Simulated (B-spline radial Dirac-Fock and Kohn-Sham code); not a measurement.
**Widths and yields of inner-shell holes in Po²⁺**

System: polonium as Po²⁺ in the configuration [Xe] 4f14 5d10 6s2 6p2.

Input of the calculation (task.json; shells as n, l, electrons):

```json
{"items": [{
  "Z": 84,
  "q": 2,
  "cfg": [[1, 0, 2], [2, 0, 2], [2, 1, 6], [3, 0, 2], [3, 1, 6], [3, 2, 10], [4, 0, 2], [4, 1, 6], [4, 2, 10], [4, 3, 14], [5, 0, 2], [5, 1, 6], [5, 2, 10], [6, 0, 2], [6, 1, 2]],
  "A": 209,
  "rrms": 5.5628,
  "do": ["binding", "quiet", "decay"],
  "holes": ["K", "L1", "L2", "L3", "M1", "M2", "M3", "M4", "M5", "N1", "N2", "N3", "N4", "N5", "N6", "N7"]
}]}
```

Command: `python xray_run.py task.json out`

Calculated with a radial finite-basis atomic code, using independent-particle radiative and Coulomb Auger rates from relativistic LDA hole-state orbitals, with Dirac-Fock energies.

Partial widths are in eV. Coster-Kronig decay leaves a hole in the same principal shell; its rates are the weakest part of the model, often 1.5 to 2.5 times too large and more for N holes. Holes without an open Auger channel, or with an unreliable SCF state, are not listed.

```csv
hole,radiative,Auger,Coster-Kronig,total,fluorescence yield,lifetime (fs)
1s,62.8,1.80,0,64.5,0.972,0.0102
2s,1.54,2.10,11.1,14.8,0.104,0.0446
2p1/2,2.67,3.00,0.787,6.46,?,?
2p3/2,2.32,4.13,0,6.44,0.360,0.102
3s,0.0639,1.38,17.5,18.9,0.00338,0.0348
3p1/2,0.0714,1.48,11.9,13.5,0.00529,0.0488
3p3/2,0.0774,1.94,8.93,10.9,0.00707,0.0601
3d3/2,0.0967,2.63,0.165,2.89,0.0334,0.228
3d5/2,0.0906,2.78,0,2.87,0.0315,0.229
4s,0.00281,0.276,13.0,13.3,0.000211,0.0495
4p1/2,0.00410,0.287,12.8,13.1,0.000314,0.0504
4p3/2,0.00279,0.317,8.71,9.03,0.000309,0.0729
4d3/2,0.00246,0.435,6.64,7.08,0.000347,0.0930
4d5/2,0.00203,0.493,6.01,6.51,0.000312,0.101
4f5/2,3.35e-05,0.124,0,0.124,0.000269,5.29
4f7/2,3.07e-05,0.112,0,0.112,0.000274,5.87
```

Q: What are the fluorescence yield and the lifetime of the 2p1/2 hole?

A: The yield is the radiative width over the total, 0.414, and the lifetime is ħ/Γ = 0.102 fs.
